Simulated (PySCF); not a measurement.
# One molecule, a ladder of functionals, a line

Molecule: SMILES [SiH3][O][GeH2][Cl], ClGeH$_{5}$OSi.

Structure with atom numbers: `[SiH3:1][O:2][GeH2:3][Cl:4]` (H(Xn): hydrogen on atom n).

GIAO shieldings (ppm, equivalent atoms averaged) in PySCF 2.14 on the PBE0-D3(BJ)/def2-SVP geometry, basis pcSseg-2, gas phase, non-relativistic:

| functional | exact exchange (%) | σ(Si1) | σ(O2) | σ(Ge3) | σ(Cl4) |
| --- | --- | --- | --- | --- | --- |
| BLYP | 0 | 358.6 | 264.8 | 1240.4 | 863.1 |
| BP86 | 0 | 363.4 | 271.2 | 1247.8 | 875.1 |
| PBE | 0 | 364.5 | 272.0 | 1258.9 | 878.1 |
| PBE0 | 25 | 380.5 | 290.1 | 1330.6 | 918.3 |
| mPW1PW91 | 25 | 379.8 | 289.6 | 1325.3 | 916.5 |
| BHandHLYP | 50 | 390.7 | 298.7 | 1383.7 | 938.5 |
| HF | 100 | 428.7 | 322.3 | 1526.3 | 993.4 |

Task: Fit each shielding as a line in the percentage of exact exchange.

Result: σ(Si1) = 362.3 + 0.65 x (rms 2.5 ppm); σ(O2) = 271.8 + 0.53 x (rms 3.8 ppm); σ(Ge3) = 1251.8 + 2.75 x (rms 7.1 ppm); σ(Cl4) = 877.1 + 1.22 x (rms 7.8 ppm). The functionals also differ in their semilocal parts, which the line can't hold; Hartree–Fock has no correlation at all.

Task: What does the line predict for B3LYP (20 %), and what does the run give?

Result: σ(Si1): 375.3 predicted, 370.9 computed; σ(O2): 282.4 predicted, 280.5 computed; σ(Ge3): 1306.8 predicted, 1296.9 computed; σ(Cl4): 901.5 predicted, 897.4 computed ppm.

Time and hardware: 8 timed runs behind this (inputs of 9 atoms) needed 18 to 37 s of wall time each (median 27 s), on one thread of Arm Neoverse V1. For example: HF/pcSseg-2 NMR shielding, 18 s; BHandHLYP/pcSseg-2 NMR shielding, 27 s; mPW1PW91/pcSseg-2 NMR shielding, 27 s; PBE0/pcSseg-2 NMR shielding, 27 s; BP86/pcSseg-2 NMR shielding, 37 s; PBE/pcSseg-2 NMR shielding, 37 s. Each time covers all that its run computed. The hosts were shared with other jobs.
